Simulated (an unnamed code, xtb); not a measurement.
One start relaxed at several levels (xtb for GFN2-xTB, else the unnamed code in def2-TZVPD; the unnamed code runs restricted): CH7Si2 (charge -1), drawn as [CH2-][SiH2][SiH3].

```xyz
10

Si    -0.5407    -0.1522     0.5953
Si    -0.0242     1.1101    -1.1727
C      0.6086    -1.6211     0.6628
H     -1.9292    -0.6204     0.4746
H     -0.3933     0.6422     1.8237
H     -0.9264     2.2699    -1.2262
H     -0.1717     0.3138    -2.4000
H      1.3663     1.5722    -1.0512
H      0.3545    -2.2479     1.5419
H      1.6559    -1.2665     0.7516
```
Charge -1, spin multiplicity 1.

Bonds are judged by distance (1.2 times the sum of covalent radii, 1.32 for bridging hydrogen, 1.5 where pieces are held stiffly; atoms across a flat four-ring of two O, N, S or halogen bridges, and doubly bridged s-block atoms, are not joined).

```
level        first stationary point  lowering from it (kcal/mol)  final structure  point group  C–Si bonds (Å)  Si–Si bonds (Å)   C–H bonds (Å)  lowest mode (cm⁻¹)  rough cost (core-s, shared machine)
-----------  ----------------------  ---------------------------  ---------------  -----------  --------------  ---------------  --------------  ------------------  -----------------------------------
GFN2-xTB                    minimum                          0.0       same bonds           C1           1.803            2.289           1.099                  34                                    -
PBE0-D3(BJ)                 minimum                          0.0       same bonds           C1           1.766            2.364  1.088 to 1.089                  85                                  300
```

GFN2-xTB: Another start of this set ends 17.7 kcal/mol lower at this level ([SiH3][CH-][SiH3]; Cs).
PBE0-D3(BJ): Another start of this set ends 26.7 kcal/mol lower at this level (C[SiH2][SiH2-]; Cs).
